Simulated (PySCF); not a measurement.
# First hyperpolarisability: `C(C(C)C)(C)C(C)C`, C$_{8}$H$_{18}$

Molfile (atoms numbered from 1):
```
C8H18
     RDKit          3D

 26 25  0  0  0  0  0  0  0  0999 V2000
   -2.5031    0.8785    0.1038 C   0  0  0  0  0  0  0  0  0  0  0  0
   -1.3348   -0.0947    0.2532 C   0  0  0  0  0  0  0  0  0  0  0  0
   -1.6949   -1.4230   -0.4075 C   0  0  0  0  0  0  0  0  0  0  0  0
   -0.0169    0.5061   -0.2838 C   0  0  0  0  0  0  0  0  0  0  0  0
    0.3406    1.8025    0.4423 C   0  0  0  0  0  0  0  0  0  0  0  0
    1.1564   -0.5003   -0.2949 C   0  0  0  0  0  0  0  0  0  0  0  0
    1.5420   -1.0016    1.0935 C   0  0  0  0  0  0  0  0  0  0  0  0
    2.3774    0.0436   -1.0319 C   0  0  0  0  0  0  0  0  0  0  0  0
   -3.4378    0.4242    0.4672 H   0  0  0  0  0  0  0  0  0  0  0  0
   -2.3523    1.8098    0.6674 H   0  0  0  0  0  0  0  0  0  0  0  0
   -2.6555    1.1474   -0.9553 H   0  0  0  0  0  0  0  0  0  0  0  0
   -1.1991   -0.2819    1.3352 H   0  0  0  0  0  0  0  0  0  0  0  0
   -0.9679   -2.2182   -0.1885 H   0  0  0  0  0  0  0  0  0  0  0  0
   -1.7533   -1.3145   -1.5039 H   0  0  0  0  0  0  0  0  0  0  0  0
   -2.6777   -1.7752   -0.0581 H   0  0  0  0  0  0  0  0  0  0  0  0
   -0.2032    0.7603   -1.3462 H   0  0  0  0  0  0  0  0  0  0  0  0
   -0.4033    2.5898    0.2581 H   0  0  0  0  0  0  0  0  0  0  0  0
    1.3110    2.1993    0.1117 H   0  0  0  0  0  0  0  0  0  0  0  0
    0.3957    1.6509    1.5325 H   0  0  0  0  0  0  0  0  0  0  0  0
    0.8136   -1.3722   -0.8768 H   0  0  0  0  0  0  0  0  0  0  0  0
    1.9107   -0.1822    1.7311 H   0  0  0  0  0  0  0  0  0  0  0  0
    0.6956   -1.4744    1.6147 H   0  0  0  0  0  0  0  0  0  0  0  0
    2.3469   -1.7503    1.0270 H   0  0  0  0  0  0  0  0  0  0  0  0
    2.8664    0.8610   -0.4787 H   0  0  0  0  0  0  0  0  0  0  0  0
    3.1310   -0.7472   -1.1710 H   0  0  0  0  0  0  0  0  0  0  0  0
    2.1075    0.4280   -2.0285 H   0  0  0  0  0  0  0  0  0  0  0  0
  1  2  1  0
  2  3  1  0
  2  4  1  0
  4  5  1  0
  4  6  1  0
  6  7  1  0
  6  8  1  0
  1  9  1  0
  1 10  1  0
  1 11  1  0
  2 12  1  0
  3 13  1  0
  3 14  1  0
  3 15  1  0
  4 16  1  0
  5 17  1  0
  5 18  1  0
  5 19  1  0
  6 20  1  0
  7 21  1  0
  7 22  1  0
  7 23  1  0
  8 24  1  0
  8 25  1  0
  8 26  1  0
M  END
```

Computed with PySCF 2.14.0, quadratic response CAM-B3LYP/def2-SVPD first hyperpolarisability, Taylor convention, gas phase. Geometry: PBE0-D3(BJ)/def2-SVP.

Problem. What is the first hyperpolarisability, and how does it disperse?

Solution. In au, Taylor convention; the vector part is βᵢ = ⅓ Σⱼ (βᵢⱼⱼ + βⱼᵢⱼ + βⱼⱼᵢ); β∥ is 3/5 of the vector part along the dipole, the dipole points from − to +:
| process | λ (nm) | β vector norm | β∥ | β HRS | depolarisation ratio |
| --- | --- | --- | --- | --- | --- |
| static β(0;0,0) | ∞ | 24.0 | -1.4 | 16.8 | 2.14 |
| second harmonic β(−2ω;ω,ω) | 1907 | 25.1 | -1.5 | 17.3 | 2.16 |
| Pockels β(−ω;ω,0) | 1907 | 24.3 | -1.4 | – | – |
| second harmonic β(−2ω;ω,ω) | 1064 | 27.6 | -1.9 | 18.7 | 2.18 |
| Pockels β(−ω;ω,0) | 1064 | 25.1 | -1.5 | – | – |

Problem. Which lowest excitations, dipole and polarisabilities go with it?

Solution. S1 8.42 eV (f = 0.016); S2 8.53 eV (f = 0.017); S3 8.75 eV (f = 0.017); dipole 0.09 D; isotropic α 98.2 au static, 98.4 au at 1907 nm, 98.8 au at 1064 nm, 98.9 au at 953.5 nm, 100.7 au at 532 nm.

Cost: the PySCF run behind this (26 atoms in its input) needed 1.8 min on one thread of Arm Neoverse V2, with a peak memory of 1.4 GiB. The host was shared with other jobs.
